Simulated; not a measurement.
**Relaxing a trial structure of CH4MgNO−**

The starting geometry of this gas-phase singlet was optimised with GFN2-xTB.

```json
{"atom": "C", "x (Å)": "0.6509", "y (Å)": "0.4259", "z (Å)": "0.2829"}
{"atom": "Mg", "x (Å)": "1.4369", "y (Å)": "2.2666", "z (Å)": "1.4936"}
{"atom": "N", "x (Å)": "1.4791", "y (Å)": "-0.2198", "z (Å)": "1.0158"}
{"atom": "O", "x (Å)": "0.7612", "y (Å)": "1.5755", "z (Å)": "-0.2226"}
{"atom": "H", "x (Å)": "3.0394", "y (Å)": "2.8171", "z (Å)": "1.5542"}
{"atom": "H", "x (Å)": "-0.2893", "y (Å)": "-0.1324", "z (Å)": "0.0677"}
{"atom": "H", "x (Å)": "2.3326", "y (Å)": "0.3448", "z (Å)": "1.0984"}
{"atom": "H", "x (Å)": "0.2253", "y (Å)": "2.6874", "z (Å)": "2.5736"}
```

Problem. Predict what becomes of its bonds when it is optimised with PBE0-D3(BJ)/def2-SVPD.

Solution. A bond breaks, giving a structure given below by its coordinates. Distances that change by over a tenth: Mg2–N3 (2.53 → 3.52 Å), Mg2–H7 (2.16 → 3.01 Å). Contacts that open: C1–Mg2 (2.34 → 3.01 Å).

The energy falls by 0.53 eV over 26 steps:

```csv
step,E − E(last) (eV)
1,0.527
4,0.225
7,0.121
9,0.059
12,0.014
15,0.007
18,0.002
20,0.000
23,0.000
26,0.000
```

Final geometry (Å):

```json
{"atom": "C", "x (Å)": "0.6660", "y (Å)": "0.1189", "z (Å)": "0.2809"}
{"atom": "Mg", "x (Å)": "1.2577", "y (Å)": "2.6567", "z (Å)": "1.7805"}
{"atom": "N", "x (Å)": "1.8230", "y (Å)": "-0.4347", "z (Å)": "0.1865"}
{"atom": "O", "x (Å)": "0.3168", "y (Å)": "1.2370", "z (Å)": "0.8305"}
{"atom": "H", "x (Å)": "3.0166", "y (Å)": "2.4723", "z (Å)": "2.0036"}
{"atom": "H", "x (Å)": "-0.1745", "y (Å)": "-0.4453", "z (Å)": "-0.1798"}
{"atom": "H", "x (Å)": "2.5162", "y (Å)": "0.1683", "z (Å)": "0.6424"}
{"atom": "H", "x (Å)": "0.2143", "y (Å)": "3.9920", "z (Å)": "2.3190"}
```

Frequencies at the end are all real (lowest 91 cm⁻¹). Run with an electronic-structure code, 57 s on 2 threads of Arm Neoverse V1, on a shared host.
